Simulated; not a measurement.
Basis sets compared for the cluster Ge₅C (the lowest singlet isomer of a short search). Charge 0, multiplicity 1. Geometry PBE-D4/def2-SVP. The program on 4 threads of Intel Xeon 6975P-C on a shared host; times are rough, and most runs start from earlier orbitals.

Cartesian coordinates in Å:
```
Ge 0.132 0.249 -1.922
Ge 1.915 -0.343 0.069
Ge -1.741 0.870 -0.025
Ge -0.505 -1.532 -0.128
Ge -0.054 -0.012 1.942
C 0.253 0.768 0.064
```

The 6-31G sets use Cartesian d functions. B3LYP takes the VWN-RPA correlation. The structure comes from a short search, and lower isomers may exist.

Binding counts from free atoms (Ge triplet, C triplet) in the same basis, without a counterpoise term.

```tsv
level	functions	energy (Eh)	HOMO (eV)	LUMO (eV)	binding per atom (eV)	wall time
PBE-D4/def2-SVP	174	-10420.2718	-5.53	-2.75	3.70	1.3 s
PBE-D4/def2-TZVP	271	-10421.6231	-5.49	-2.73	3.71	2.5 s
B3LYP-D4/6-31G	154	-10421.6361	-6.14	-2.36	3.21	2.4 s
B3LYP-D4/def2-TZVP	271	-10423.4285	-6.05	-2.21	3.37	7 s
PBE0-D4/def2-SVP	174	-10420.5088	-6.36	-2.17	3.50	3.1 s
PBE0-D4/def2-TZVP	271	-10421.8593	-6.29	-2.13	3.53	9 s
r2SCAN0-D4/def2-TZVP	271	-10423.0240	-6.47	-2.15	3.42	9.5 s
```

Estimate the rows for PBE-D4/def2-TZVPD, PBE0-D4/def2-TZVPD, r2SCAN0-D4/def2-TZVPD.


| level | functions | energy (Eh) | HOMO (eV) | LUMO (eV) | binding per atom (eV) | wall time |
| --- | --- | --- | --- | --- | --- | --- |
| PBE-D4/def2-TZVPD | 307 | -10421.6252 | -5.51 | -2.76 | 3.72 | 3.2 s |
| PBE0-D4/def2-TZVPD | 307 | -10421.8614 | -6.30 | -2.15 | 3.53 | 9 s |
| r2SCAN0-D4/def2-TZVPD | 307 | -10423.0260 | -6.46 | -2.15 | 3.42 | 13 s |
